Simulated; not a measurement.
`[OH][GeH2][C]1=CN1` and `C1=CN1` differ in one atom or group.

PBE0-D4/def2-TZVP geometries, multiplicity 1. Each molecule was computed in one conformer, which needn't be the lowest.

Scalar relativity is left out up to krypton.

```tsv
property	`[OH][GeH2][C]1=CN1`
HOMO energy (PBE0/def2-TZVPP) / eV	-6.20
LUMO energy (PBE0/def2-TZVPP) / eV	-0.90
LUMO energy (ωB97M-V/def2-TZVPP) / eV	1.10
HOMO energy (PBE/def2-TZVPP) / eV	-4.92
LUMO energy (PBE/def2-TZVPP) / eV	-1.85
HOMO–LUMO gap (PBE0/def2-TZVPP) / eV	5.30
```

Task: What does the change do to each property? (An estimate is asked.)

Result: Computed: 
```json
{"property": "HOMO energy (PBE0/def2-TZVPP) / eV", "`C1=CN1`": "-6.08", "shift": "0.12"}
{"property": "LUMO energy (PBE0/def2-TZVPP) / eV", "`C1=CN1`": "-0.20", "shift": "0.70"}
{"property": "LUMO energy (ωB97M-V/def2-TZVPP) / eV", "`C1=CN1`": "1.97", "shift": "0.87"}
{"property": "HOMO energy (PBE/def2-TZVPP) / eV", "`C1=CN1`": "-4.77", "shift": "0.15"}
{"property": "LUMO energy (PBE/def2-TZVPP) / eV", "`C1=CN1`": "-1.28", "shift": "0.57"}
{"property": "HOMO–LUMO gap (PBE0/def2-TZVPP) / eV", "`C1=CN1`": "5.89", "shift": "0.59"}
```

With PBE0 the HOMO rises by 0.12 eV and the LUMO rises by 0.70 eV, so the gap widens by about 0.58 eV. PBE moves the HOMO by 0.15 eV and ωB97M-V by 0.07 eV.

Positive LUMOs are unbound, so they and the gaps depend on the basis.

Wall-clock times of runs on species here (6 to 10 atoms): PBE0-D4/def2-TZVPP single point (2 runs), 0.85 to 3.1 s each on 2 to 4 threads; B97M-V/def2-TZVPP single point, 3.1 s on 2 threads; PBE0-D4/def2-TZVP vibrational analysis, 23 s on 2 threads; PBE0-D4/def2-TZVP relaxation (2 runs), 6 to 46 s each on 2 to 4 threads. They ran on Arm Neoverse V1 or Arm Neoverse V2. The hosts were shared, and the program was a development build.
